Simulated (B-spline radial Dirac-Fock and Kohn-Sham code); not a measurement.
Method: Dirac-Fock ΔSCF + Breit + QED. Computed with a radial finite-basis atomic code. Electron correlation is not included.

**Question.** An atom or ion in its tabulated ground configuration has these computed binding energies (the last is its least bound level). Which is it?

```
level  binding energy (eV)
   1s              43912.3
   2s               8703.1
2p1/2               8318.6
   3s               3119.9
3p1/2               2960.9
3p3/2               2849.6
   3d               2611.8
```

**Answer.** Pr³⁷⁺: Z = 59 with 22 electrons, [Ar] 3d4. The hydrogen-like estimate √(E/Ry) = 56.8 for the K level lies 2.2 below Z (screening lowers it, relativity raises it); the outermost level, at 2611.8 eV, points to the charge.

**Question.** Identify the element and charge state from the binding energies below (tabulated ground configuration; the least bound level is included).

| level | binding energy (eV) |
| --- | --- |
| K | 118805.4 |
| L3 | 17751.4 |
| N4 | 960.9 |
| O3 | 352.2 |
| O4 | 246.1 |
| O5 | 237.0 |
| O6,7 | 128.1 |

**Answer.** Np⁹⁺: Z = 93 with 84 electrons, [Xe] 4f14 5d10 5f1 6s2 6p3. The hydrogen-like estimate √(E/Ry) = 93.4 for the K level lies 0.4 above Z (screening lowers it, relativity raises it); the outermost level, at 128.1 eV, points to the charge.

**Question.** An atom or ion in its tabulated ground configuration has these computed binding energies (the last is its least bound level). Which is it?

```
level  binding energy (eV)
   1s             141013.1
2p3/2              22999.2
3p1/2               9140.5
4p3/2               3589.5
4d3/2               3292.4
4d5/2               3213.2
   4f               2872.1
```

**Answer.** Es⁵²⁺: Z = 99 with 47 electrons, [Kr] 4d10 4f1. The hydrogen-like estimate √(E/Ry) = 101.8 for the K level lies 2.8 above Z (screening lowers it, relativity raises it); the outermost level, at 2872.1 eV, points to the charge.
